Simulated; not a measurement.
B I, 5 electrons, occupied as 1s1 2s2 2p1 3p1 (not the ground configuration).

All-electron calculation, non-relativistic Kohn-Sham, LDA (Slater exchange, Perdew-Wang correlation), spin-polarised, spherical densities, point nucleus; open shells are filled with parallel spins first. Program: a radial shooting solver on a logarithmic mesh with Libxc functionals.

Energy parts (hartree):
part                     energy
total                 -17.16507
kinetic                17.04844
electron-nucleus      -39.02620
Hartree                 7.41889
exchange-correlation   -2.60620

Orbitals (lengths in bohr, moments of r in powers of bohr):
| orbital | occ. | eigenvalue (hartree) | <r^4> |
|---|---|---|---|
| 1s up | 1 | -8.63706 | 0.04245 |
| 1s down | 0 | -7.63145 | 0.05148 |
| 2s up | 1 | -0.73400 | 15.31 |
| 2s down | 1 | -0.62440 | 20.04 |
| 2p up | 1 | -0.52539 | 15.89 |
| 2p down | 0 | -0.41014 | 24.63 |
| 3p up | 1 | -0.05519 | 4339 |
| 3p down | 0 | -0.03335 | 8336 |

The highest occupied level is 3p up at -1.502 eV. The configuration is held as typed, so some empty levels lie below it. Summed over all electrons, <r^2> = 60.73 bohr^2, which gives a Langevin (diamagnetic) susceptibility term of -48.1 x 10^-6 cm^3/mol.

Run on one thread of a shared host, so times are rough (Arm Neoverse N1): 0.1 s of CPU time, 0.1 s wall, 13 iterations on 2597 mesh points.
